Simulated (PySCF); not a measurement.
NICS in one family of compounds.

Probes without a nucleus sit at each ring's centroid and 1 Å off its mean plane on both sides; NICS is minus the shielding there, NICSzz its component along the normal. Level: GIAO PBE0/pcSseg-1 (PySCF, non-relativistic, gas phase) on the GFN2-xTB geometries, one conformer each. Atom numbers follow the mapped SMILES.

Question: Order these rings by mean NICS(1)zz, lowest (most negative) first (ppm).
A. ring C6–C7–C8–C9–O10 in `[F:1][C:2]([F:3])=[C:4]([F:5])[c:6]1[cH:7][cH:8][cH:9][o:10]1`
B. ring C4–C5–C6–C7–O8 in `[CH3:1][N:2]([CH3:3])[c:4]1[cH:5][cH:6][cH:7][o:8]1`
C. ring C3–C4–C5–C6–O7 in `[O:1]=[CH:2][c:3]1[cH:4][cH:5][cH:6][o:7]1`
D. ring C2–C3–C4–C5–O6 in `[F:1][c:2]1[cH:3][cH:4][cH:5][o:6]1`

Answer: C (-26.9), A (-25.3), D (-24.2), B (-22.3).

```
           SMILES                                               ring  NICS(0)  NICS(1)  NICS(1)zz  HOMA  rms pucker (Å)  ring atoms with four or more neighbours
       O=Cc1ccco1  5-membered ring with O; formal bonds all aromatic    -11.7    -10.7      -26.9  0.56            0.00                                        0
FC(F)=C(F)c1ccco1  5-membered ring with O; formal bonds all aromatic    -11.4     -9.9      -25.3  0.53            0.00                                        0
         Fc1ccco1  5-membered ring with O; formal bonds all aromatic    -12.9     -9.5      -24.2  0.46            0.00                                        0
     CN(C)c1ccco1  5-membered ring with O; formal bonds all aromatic    -11.4     -9.0      -22.3  0.37            0.00                                        0
```

NICS(0) gives another order. The isotropic NICS(1) gives the same order. Over the 4 rings with a HOMA value its correlation coefficient with NICS(1)zz is -0.98. HOMA uses Krygowski's 1993 parameters. NICS(1) and NICS(1)zz are means over the two faces.

Run times: 4 timed runs behind this (PBE0/pcSseg-1 NMR shielding; inputs of 9 to 17 atoms) took 6.9 to 47 s of wall time each, on one thread (processor not recorded).
